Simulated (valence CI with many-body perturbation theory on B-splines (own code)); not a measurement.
**Pa⁸⁵⁺: key properties**

Calculated by valence CI with perturbative core correlation (CI+MBPT): four valence electrons over a frozen Dirac-Fock core [He], a basis of 11 s, 11 p, 10 d, 8 f, 5 g, 2 h functions for each j, with the one-electron correlation potential Σ1 (screened to all orders), the two-electron term Σ2, the three-electron term Σ3, Breit, model QED; selected single and double excitations, second order for the rest, scaled by the run's own slope (own B-spline code, finite nucleus).

No measured spectrum was set against this ion. As an estimate, large intervals hold to a few tenths of a per cent, small ones and those within an open d or f shell to about a per cent. Among the levels kept, up to 960 cm⁻¹ of a level comes from second order outside the variational space, and about a tenth of that is noise between levels of different J, which matters for small intervals.

Levels are named by their leading jj configuration (3d3/2^4 stands for four electrons in 3d with j = 3/2), which in mixed levels can hold well under half, so a name can repeat and another be missing.

Rates and lifetimes use the calculated energies. Strong lines usually hold to 10 to 20 %, long lifetimes can be off by a factor of two.

Task: What is the ground level?

Result: (2s^2 2p1/2^2) J=0, composition 67 % 2s²2p² ³P + 33 % 2s²2p² ¹S.

Task: Where does the other parity begin?

Result: At (2s 2p1/2^2 2p3/2) J=2, 4213 eV.

Task: Among levels below 25038 eV, which E1 lines absorb most strongly from the ground level?

Result: to (2s^2 2p1/2 3d3/2) J=1 at 0.06659 nm, f = 0.986; to (2s 2p1/2^2 2p3/2) J=1 at 0.2863 nm, f = 0.395; to (2s 2p1/2^2 3p1/2) J=1 at 0.06975 nm, f = 0.290.

Task: How well does LS coupling describe the low levels?

Result: Among the lowest 20 levels the leading LS term, summed over configurations, holds 67 % on average. For single configurations the figures are 67 % in LS and 100 % in jj coupling. Terms mix most in the J = 1 level at 4330 eV, where the leading one holds 32 %.

Task: Name the longest-lived excited levels whose lifetime is computed, and their main decay.

Result: (2s^2 2p1/2 2p3/2) J=2 at 3796 eV lives 241 ps, mostly by E2 to (2s^2 2p1/2^2) J=0; (2s 2p1/2^2 2p3/2) J=2 at 4213 eV lives 17.0 ps, mostly by E1 to (2s^2 2p1/2 2p3/2) J=1; (2s^2 2p1/2 2p3/2) J=1 at 3779 eV lives 3.21 ps, mostly by M1 to (2s^2 2p1/2^2) J=0.

Task: What is the ionisation energy?

Result: 30231 eV; NIST lists 30230 ± 220 eV (theoretical).

Timing: the run behind this took 95 s of wall time on one thread of Arm Neoverse V1. The host was shared with other jobs, which can slow a run.
